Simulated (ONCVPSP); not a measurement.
# Fr: excitation energies, all-electron against ONCV

* Element: Fr (Z = 87)
* Generator: ONCVPSP 4.0.1
* Type: optimised norm-conserving Vanderbilt (ONCV)
* Functional: PBE
* Relativity: scalar-relativistic
* Frozen core: [Xe] 4f14 5d10
* Valence charge: 9
* Reference configuration: 6s2 6p6 7s1
* Partial waves: 6s+7s: rc 2.65 bohr, ncon 4, nbas 8, qcut 3.9 1/bohr, 2 projectors; 6p: rc 2.85 bohr, ncon 3, nbas 8, qcut 5.1 1/bohr, 2 projectors, debl 0.7 Ha; d scattering state at 0.25 Ha: rc 2.85 bohr, ncon 4, nbas 8, qcut 3.5 1/bohr, 2 projectors, debl 3.5 Ha
* Local potential: polynomial inside 2.15 bohr (lpopt 5, dvloc0 6 Ha)
* Core correction: Teter function, fcfact 3.5, rcfact 1.35

Energies are relative to the spin-unpolarised reference configuration 6s2 6p6 7s1; without spin polarisation the order of configurations can differ from experiment.

Question: Give the all-electron excitation energy and the error of the potential for: 6s2 6p6 7s0; 6s2 6p6 7s0.5; 6s2 6p6 7s0 7p1; 6s1 6p6 7s1.

Answer:

| valence configuration | charge | ΔE all-electron (eV) | error AE − PS (meV) |
| --- | --- | --- | --- |
| 6s2 6p6 7s0 | +1 | 4.035 | -0.4 |
| 6s2 6p6 7s0.5 | +0.5 | 1.534 | -0.1 |
| 6s2 6p6 7s0 7p1 | 0 | 1.607 | -0.1 |
| 6s1 6p6 7s1 | +1 | 33.308 | -146 |

Levels in the configuration 6s2 6p6 7s0:

```tsv
level	all-electron (eV)	pseudo (eV)
6s	-33.740	-33.748
6p	-17.415	-17.413
```

Time and hardware: the ONCVPSP run behind this took 4.6 s (wall time) on one thread (processor not recorded).
